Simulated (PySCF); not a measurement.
# Electron correlation in Cf⁶³⁺ (californium, charge +63)

Starting occupation: [Ar] 3d10 4s2 4p5, 4p1/2 with m_j = -1/2, +1/2, 4p3/2 with m_j = -1/2, +1/2, +3/2. All numbers are calculated (PySCF 2.14, X2C-1e with screened-nucleus spin-orbit coupling, Gaussian nucleus, in an even-tempered Gaussian basis (15 s from 12 bohr⁻², ratio 2.8; 14 p from 15 bohr⁻², ratio 2.8; 8 d from 27 bohr⁻², ratio 2.8; 4 f from 66 bohr⁻², ratio 3)). Frozen: [Ne]; 25 electrons correlated; the 66 highest virtual spinors left out.

MP2 pair energies summed by pair of shells (mhartree):

```json
{"pair": "3d3/2-3d5/2", "energy": "-184.83", "share (%)": "17.0"}
{"pair": "3d5/2-3d5/2", "energy": "-131.52", "share (%)": "12.1"}
{"pair": "4p1/2-4p3/2", "energy": "-62.57", "share (%)": "5.8"}
{"pair": "3d3/2-3d3/2", "energy": "-57.12", "share (%)": "5.3"}
{"pair": "3d5/2-3p3/2", "energy": "-56.53", "share (%)": "5.2"}
{"pair": "3d5/2-4p3/2", "energy": "-54.71", "share (%)": "5.0"}
{"pair": "4p3/2-4p3/2", "energy": "-48.43", "share (%)": "4.5"}
{"pair": "3d5/2-4p1/2", "energy": "-47.42", "share (%)": "4.4"}
{"pair": "3d3/2-3p3/2", "energy": "-39.04", "share (%)": "3.6"}
{"pair": "3d3/2-4p3/2", "energy": "-34.96", "share (%)": "3.2"}
{"pair": "3d3/2-4p1/2", "energy": "-29.96", "share (%)": "2.8"}
{"pair": "4p3/2-4s1/2", "energy": "-27.81", "share (%)": "2.6"}
{"pair": "3d5/2-4s1/2", "energy": "-26.93", "share (%)": "2.5"}
{"pair": "3d5/2-3p1/2", "energy": "-23.59", "share (%)": "2.2"}
{"pair": "3d5/2-3s1/2", "energy": "-21.95", "share (%)": "2.0"}
{"pair": "3p3/2-3p3/2", "energy": "-21.74", "share (%)": "2.0"}
{"pair": "4p1/2-4p1/2", "energy": "-21.42", "share (%)": "2.0"}
{"pair": "3p1/2-3p3/2", "energy": "-20.55", "share (%)": "1.9"}
{"pair": "3d3/2-4s1/2", "energy": "-16.99", "share (%)": "1.6"}
{"pair": "3p3/2-4p3/2", "energy": "-16.88", "share (%)": "1.6"}
{"pair": "3p3/2-4p1/2", "energy": "-15.96", "share (%)": "1.5"}
{"pair": "3d3/2-3p1/2", "energy": "-15.87", "share (%)": "1.5"}
{"pair": "3d3/2-3s1/2", "energy": "-15.22", "share (%)": "1.4"}
{"pair": "4p1/2-4s1/2", "energy": "-14.80", "share (%)": "1.4"}
{"pair": "3p3/2-4s1/2", "energy": "-14.07", "share (%)": "1.3"}
{"pair": "3p3/2-3s1/2", "energy": "-11.27", "share (%)": "1.0"}
{"pair": "4s1/2-4s1/2", "energy": "-8.88", "share (%)": "0.8"}
{"pair": "3p1/2-3s1/2", "energy": "-6.35", "share (%)": "0.6"}
{"pair": "3p1/2-4p3/2", "energy": "-6.20", "share (%)": "0.6"}
{"pair": "3p1/2-3p1/2", "energy": "-5.51", "share (%)": "0.5"}
```

Total MP2 correlation energy: -1084.0 mhartree.

At this charge the one-electron X2C treatment keeps the bare 1/r₁₂, with no two-electron picture change or Breit term. The effect here is smaller than on the frozen 1s shell.

Timing: the PySCF run behind this needed 6 s of wall time on one thread of Arm Neoverse V1. The host was shared with other jobs, which can slow a run. Work shared with other runs, such as the integrals, isn't counted.
